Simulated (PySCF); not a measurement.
A species of formula C7H8FN has this rotational fingerprint, computed with B3LYP/def2-SVPD in PySCF (dipole) on a GFN2-xTB geometry, gas phase:

```
Rotational constants : A = 2522, B = 1522, C = 956.4 MHz
Dipole components    : |μa| = 1.43 D, |μb| = 1.02 D, |μc| = 0.44 D
Inertial defect      : -4.09 u·Å²
κ                    : -0.28
```

Question: Which structure is it? (One computed conformer of each.)
A. `[CH3:1][NH:2][c:3]1[cH:4][cH:5][cH:6][cH:7][c:8]1[F:9]` with C1–N2–C3–C4 15°
B. `[CH3:1][NH:2][c:3]1[cH:4][cH:5][cH:6][c:7]([F:8])[cH:9]1` with C1–N2–C3–C4 168°
C. `[CH2:1]=[C:2]([C:3]#[N:4])/[C:5]([F:6])=[CH:7]/[CH2:8][CH3:9]` with C1–C2–C5–F6 0°, C5–C7–C8–C9 -122°
D. `[H]/[N:6]=[C:5](\[CH:4]=[C:3]=[C:2]=[CH2:1])[CH2:7][CH2:8][F:9]` with C3–C4–C5–N6 1°, C4–C5–C7–C8 -77°, C5–C7–C8–F9 71°

Answer: A. It is CNc1ccccc1F, an asymmetric top, point group C1. The candidates at the same level (rigid rotor, commonest isotopes):

```json
{"SMILES": "[H]/N=C(\\C=C=C=C)CCF", "A (MHz)": "3527", "B (MHz)": "746.5", "C (MHz)": "651.1", "μa (D)": "0.98", "μb (D)": "0.31", "μc (D)": "0.48", "Δ (u·Å²)": "-44.09", "point group": "C1", "rotor": "near-prolate asymmetric top"}
{"SMILES": "C=C(C#N)/C(F)=C/CC", "A (MHz)": "2459", "B (MHz)": "1038", "C (MHz)": "762.6", "μa (D)": "1.60", "μb (D)": "2.07", "μc (D)": "0.07", "Δ (u·Å²)": "-29.54", "point group": "C1", "rotor": "asymmetric top"}
{"SMILES": "CNc1cccc(F)c1", "A (MHz)": "2804", "B (MHz)": "1259", "C (MHz)": "875.0", "μa (D)": "3.02", "μb (D)": "1.10", "μc (D)": "0.46", "Δ (u·Å²)": "-4.00", "point group": "C1", "rotor": "asymmetric top"}
{"SMILES": "CNc1ccccc1F", "A (MHz)": "2522", "B (MHz)": "1522", "C (MHz)": "956.4", "μa (D)": "1.43", "μb (D)": "1.02", "μc (D)": "0.44", "Δ (u·Å²)": "-4.09", "point group": "C1", "rotor": "asymmetric top"}
```

`CNc1cccc(F)c1` has B 17 % too low; `[H]/N=C(\C=C=C=C)CCF` has B 51 % too low; `C=C(C#N)/C(F)=C/CC` has B 32 % too low. No structure here is proved a minimum.

Time and hardware: 4 timed runs behind this (TDDFT B3LYP/def2-SVPD; inputs of 17 atoms) took 46 to 51 s of wall time each, on one thread of AMD EPYC 7R43 or Arm Neoverse V2 (where recorded). Some hosts were shared, so the times are rough.
